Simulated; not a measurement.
Reactions of C3H7NO, SMILES `COC(C)=N`.

Calculated with an electronic-structure code (gas phase, PBE0-D4/def2-TZVP geometries, no zero-point term in ΔE). CBS: MP2 limit from def2 TZ/QZ plus the TZ coupled-cluster correction, frozen cores. This one scheme is used for every species. Functionals use def2-TZVPP. B3LYP here is the variant with VWN-RPA as its local correlation; programs differ in this. For Br, Ge outer-core shells are correlated without core-valence functions, which leaves a few kJ/mol of doubt a bond. Scalar relativity is left out up to krypton. One conformer a species, not always the lowest.

```tsv
reaction	CCSD(T)/CBS(def2) (kJ/mol)
`COC(C)=N` → `COCC=N`	91
`COC(C)=N` + `CC(C)C` → `CC(C)(C)C` + `COC=N`	?
`COC(C)=N` + `C[Si](N)(O)Br` → `CO[Si](C)(N)Br` + `COC=N`	78
`COC(C)=N` + CH₄ → `CC(C)=N` + CH₃OH	36
`COC(C)=N` + H₂ → `COC=N` + CH₄	-44
`COC(C)=N` + `O[Si]F` → `CO[Si]F` + `CC(=N)O`	9
`COC(C)=N` + `BCl` → `CC(=N)BCl` + CH₃OH	4
`COC(C)=N` + `[NH2][Ge][SH]` → `C[S][Ge][NH2]` + `CC(=N)O`	?
```

(1) Fill in the missing values. (Estimate.)

Largest T1 diagnostic: 0.015, for `O[Si]F`.

Answers

(1) The program gave: `COC(C)=N` + `CC(C)C` → `CC(C)(C)C` + `COC=N`: +13.2 kJ/mol; `COC(C)=N` + `[NH2][Ge][SH]` → `C[S][Ge][NH2]` + `CC(=N)O`: -29.9 kJ/mol.

Wall times of runs on species here: PBE0-D4/def2-TZVP vibrational analysis (12 runs), 0.15 s to 4.8 min each. They ran on 2 to 4 threads of various Arm Neoverse and Intel Xeon processors (where recorded). Some shared hosts; development build.
